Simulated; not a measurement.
Results of a calculation; reference values are marked as such.
Valence configurations of the nobelium ion No+ (all share [Rn]). Code: a radial shooting solver on a logarithmic mesh with Libxc functionals. Model: Dirac Kohn-Sham, PBE, spin-unpolarised, spherical densities, finite nucleus; open shells fill j = l - 1/2 first; Fermi nuclear charge, rms radius 5.9 fm (estimated from 0.836 A^(1/3) + 0.57 fm). Energies are relative to 5f14 7s1; eigenvalues in eV.

valence,E (eV),e(5f5/2),e(5f7/2),e(6d3/2),e(7p1/2),e(7s1/2)
5f14 7s1,0.000,-13.950,-11.615,-,-,-9.784
5f14 6d0.5 7s0.5,1.701,-13.415,-11.082,-6.110,-,-9.548
5f14 7s0.5 7p0.5,1.851,-14.578,-12.242,-,-6.433,-10.161
5f13.5 6d0.5 7s1,2.995,-16.315,-13.926,-7.138,-,-10.257
5f14 6d1,3.436,-12.948,-10.616,-5.849,-,-
5f14 7p1,3.727,-15.194,-12.856,-,-6.754,-
5f13.5 6d1.5,6.205,-15.167,-12.781,-6.467,-,-
5f13 6d1 7s1,6.794,-18.672,-16.228,-7.813,-,-10.667
5f13 7s1 7p1,8.299,-21.342,-18.891,-,-7.697,-11.977
5f13 6d2,9.757,-17.401,-14.962,-7.058,-,-

NIST lists [Rn] 5f14 7s1 as the ground configuration; this level of theory agrees among the configurations tried. The energies are those of spherical spin-averaged densities, not of single terms.

Time and hardware: 10 timed runs behind this took 0.27 to 0.3 s of wall time each (median 0.29 s), on one thread (processor not recorded).
